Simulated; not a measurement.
One start relaxed at several levels (unnamed code in def2-TZVP; correlated levels with the program's default frozen cores; PBE unrestricted, r2SCAN unrestricted, B3LYP (VWN5) unrestricted, PBE0 unrestricted, CCSD(T) unrestricted): [GeH3]+, multiplicity 1.

```xyz
4

Ge    -0.0030     0.0078     0.0024
H     -0.9020    -1.2233     0.0086
H     -0.6238     1.3754     0.0164
H      1.5287    -0.1599    -0.0274
```
Charge +1, spin multiplicity 1.

CCSD(T) started from a stationary point reached with PBE0/def2-TZVP. Bonds are judged by distance (1.2 times the sum of covalent radii, 1.32 for bridging hydrogen, 1.5 where pieces are held stiffly; atoms across a flat four-ring of two O, N, S or halogen bridges, and doubly bridged s-block atoms, are not joined).

| level | first stationary point | lowering from it (kcal/mol) | final structure | point group | Ge–H bonds (Å) | lowest mode (cm⁻¹) | rough cost (core-s, shared machine) |
|---|---|---|---|---|---|---|---|
| PBE | minimum | 0.0 | same bonds, trigonal planar | D3h | 1.535 | 772 | 20 |
| r2SCAN | minimum | 0.0 | same bonds, trigonal planar | D3h | 1.519 | 802 | 50 |
| B3LYP (VWN5) | minimum | 0.0 | same bonds, trigonal planar | D3h | 1.525 | 794 | 40 |
| PBE0 | minimum | 0.0 | same bonds, trigonal planar | D3h | 1.522 | 800 | 40 |
| CCSD(T) | minimum | 0.0 | same bonds, trigonal planar | D3h | 1.519 | 797 | 500 (from a pre-relaxed start) |

No other multiplicity that converged ends lower.
PBE, r2SCAN, B3LYP (VWN5), PBE0: At the end point <S²> = 0.00.
CCSD(T): At the end point <S²> of the reference = 0.00.
